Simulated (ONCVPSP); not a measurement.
# Cutoff test, H, ONCV

- Element: hydrogen
- Generator: ONCVPSP 4.0.1
- Type: optimised norm-conserving Vanderbilt (ONCV)
- Functional: LDA (Perdew-Zunger)
- Relativity: scalar-relativistic
- Frozen core: none
- Valence charge: 1
- Reference configuration: 1s1
- Partial waves: 1s: rc 1.00 bohr, ncon 4, nbas 7, qcut 5.8 1/bohr, 2 projectors, debl 2.2 Ha; p scattering state at 0.08 Ha: rc 0.80 bohr, ncon 4, nbas 9, qcut 9.4 1/bohr, 2 projectors, debl 1.6 Ha
- Local potential: polynomial inside 0.60 bohr (lpopt 5, dvloc0 -1 Ha)
- Core correction: none

Q: For each optimised wave give the share of its norm inside rc, the residual kinetic energy above qcut (Ha) and the cutoffs (Ha) for errors of 10, 1, 0.1 and 0.01 mHa per electron.

A:

```json
{"wave": "1s", "norm inside rc": "0.282", "residual KE": "9.2e-04", "10 mHa": "8.1", "1 mHa": "16.5", "0.1 mHa": "85.1", "0.01 mHa": "117.5"}
{"wave": "s projector 2", "norm inside rc": "0.096", "residual KE": "1.5e-03", "10 mHa": "9.8", "1 mHa": "18.4", "0.1 mHa": "29.0", "0.01 mHa": "90.0"}
{"wave": "p projector 1", "norm inside rc": "0.001", "residual KE": "4.5e-08", "10 mHa": "0.5", "1 mHa": "1.6", "0.1 mHa": "4.7", "0.01 mHa": "12.2"}
{"wave": "p projector 2", "norm inside rc": "0.032", "residual KE": "1.9e-06", "10 mHa": "4.5", "1 mHa": "9.2", "0.1 mHa": "20.1", "0.01 mHa": "34.0"}
```

The occupied waves need 17 Ha and 85 Ha for 1 and 0.1 mHa. Rows with under 1 % of the norm inside rc give no meaningful cutoff.

The ONCVPSP run behind this took 2.2 s (wall time) on one thread (processor not recorded).
